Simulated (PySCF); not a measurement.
**Unknown compound**

An unknown has the formula C7H14SSi. Its calculated NMR data are:

1H NMR (400 MHz, computed): δ 4.88 (d, 2H), 2.43 (t, 1H), 2.34 (s, 2H), 1.07 (s, 9H).

13C{1H} NMR (computed): δ 105.1 (CH), 84.8 (C), 47.9 (CH2), 32.4 (C), 30.4 (CH3, 3C).

Level of theory: structure optimised with PBE0-D3(BJ)/def2-SVP, shieldings: GIAO PBE0/pcSseg-1, in PySCF 2.14 (one conformer, averaged over atoms made equivalent by symmetry, fast rotation or ring inversion, no solvent model, relativity neglected).

Chemical shifts δ = σref − σ; 1H (σ = 31.27 ppm), 13C (σ = 184.41 ppm) against TMS, all at this level.

Task: Which candidate is it?
A. [SiH3]S[C@@H]1CC[C@H]2C[C@@H]1C2
B. [SiH3]S[C@@H]1CC12CCCC2
C. [SiH3]S[C@@H]1C[C@H]2CCC[C@H]21
D. [SiH3]S[C@H]1C[C@H]2C[C@H](C2)C1
E. C#C[SiH2]SCC(C)(C)C

Result: E. 

1. The formula gives 2 degrees of unsaturation.
2. 5 carbon signals for 7 carbons: some carbons are equivalent by symmetry or fast rotation.
3. Carbon types of the structure: 2 × C, 1 × CH, 1 × CH2, 3 × CH3, leaving 2 H on heteroatoms.
4. δC 105.1: terminal alkyne carbon.
5. δC 84.8: alkyne carbon; the triple bond shields along its axis, which puts it between sp3 and sp2 carbons.
6. δC 32.4: quaternary sp3 carbon; aliphatic region, no heteroatom directly attached.
7. δC 30.4: methyl carbon; saturated and bonded to C and H only.
8. δH 1.07: hydrogen on a methyl carbon; far from electronegative atoms and π systems.

The others: [SiH3]S[C@@H]1CC[C@H]2C[C@@H]1C2 would give 7 carbon signals, not 5; [SiH3]S[C@@H]1C[C@H]2CCC[C@H]21 would give 7 carbon signals, not 5; [SiH3]S[C@@H]1CC12CCCC2 would give 7 carbon signals, not 5; [SiH3]S[C@H]1C[C@H]2C[C@H](C2)C1 would give 9 signals for carbon-bound and other non-exchanging H, not 4.

Shifts are as computed. Against solution values, carbons near 30 ppm lie about +2 ppm off and those near 130 ppm about +5 ppm. Of 1313 compounds with measured shifts, 239 miss one by over three times the rms of a fit or turn the order of signals round; such compounds aren't used in these exercises. Multiplicities follow the n + 1 count of equivalent neighbours, as no J values were calculated; m marks all less simple cases, F and P coupling included.

Timing: 5 timed runs behind this (PBE0/pcSseg-1 NMR shielding; inputs of 23 atoms) took 44 s to 1.8 min of wall time each (median 51 s), on one thread of various Arm Neoverse processors. The hosts were shared with other jobs.
